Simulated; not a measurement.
Task: These are the eigenvalues of the occupied orbitals of an atom or ion with whole-number occupations (hartree). All-electron calculation, scalar-relativistic Kohn-Sham, exchange-only r2SCAN, spin-polarised, spherical densities, finite nucleus; meta-GGA in the generalised Kohn-Sham scheme; Fermi nuclear charge, rms radius of each element as measured or else 0.836 A^(1/3) + 0.57 fm. Program: a radial shooting solver on a logarithmic mesh with Libxc functionals.

| orbital | eigenvalue |
|---|---|
| 1s up | -5516.184 |
| 1s down | -5516.183 |
| 2s up | -1076.396 |
| 2s down | -1076.396 |
| 2p up | -856.7645 |
| 2p down | -856.7644 |
| 3s down | -281.1091 |
| 3s up | -281.1089 |
| 3p down | -221.3655 |
| 3p up | -221.3653 |
| 3d down | -177.5193 |
| 3d up | -177.5192 |
| 4s up | -76.12906 |
| 4s down | -76.12885 |
| 4p up | -56.64968 |
| 4p down | -56.64937 |
| 4d up | -39.84445 |
| 4d down | -39.84414 |
| 4f up | -23.09430 |
| 4f down | -23.09418 |
| 5s down | -17.77372 |
| 5s up | -17.77331 |
| 5p down | -11.54147 |
| 5p up | -11.54085 |
| 5d down | -5.71920 |
| 5d up | -5.71885 |
| 6s down | -2.60975 |
| 6s up | -2.60934 |
| 6p up | -1.19258 |
| 6p down | -1.18856 |
| 5f up | -0.42898 |
| 5f down | -0.42712 |
| 7s up | -0.35514 |

Which element is it, and in what charge state? The configuration may be excited. Open shells, if any, are filled with parallel spins first.

Result: Z = 102, nobelium, charge +1: No+ in [Rn] 5f14 7s1. The list shows which subshells hold electrons but not how many an open one holds; the 1s level, -5516.2 hartree, gives Z - s = 105.0 by -(Z - s)^2/2, which with screening and relativity narrows Z to a few neighbours, and the depths of the outer levels then fix element, charge and occupations together.

The run behind this took 0.44 s on one thread of Arm Neoverse N1. The host was shared, so the time is rough.
